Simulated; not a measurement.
Harmonic frequencies (cm⁻¹) at PBE0-D4/def2-TZVP from the program: 65, 88, 119, 204, 232, 514, 566, 604, 619, 672, 738, 765, 1201, 1362, 1428, 1438, 3011, 3033, 3094, 3118, 3132.

Q: Which molecule is it?
A. `[SiH3][S][AlH][SH]`
B. `FC(F)=N[SiH3]`
C. `[CH3][Al]1[CH2][Zn]1`
D. `C[BH][AlH][OH]`

A: C.

Wall-clock times of runs on species here: PBE0-D4/def2-TZVP vibrational analysis (4 runs), 1.8 to 3.4 min each. They ran on 2 to 4 threads of Arm Neoverse V1 or Arm Neoverse V2. Shared hosts; development build.
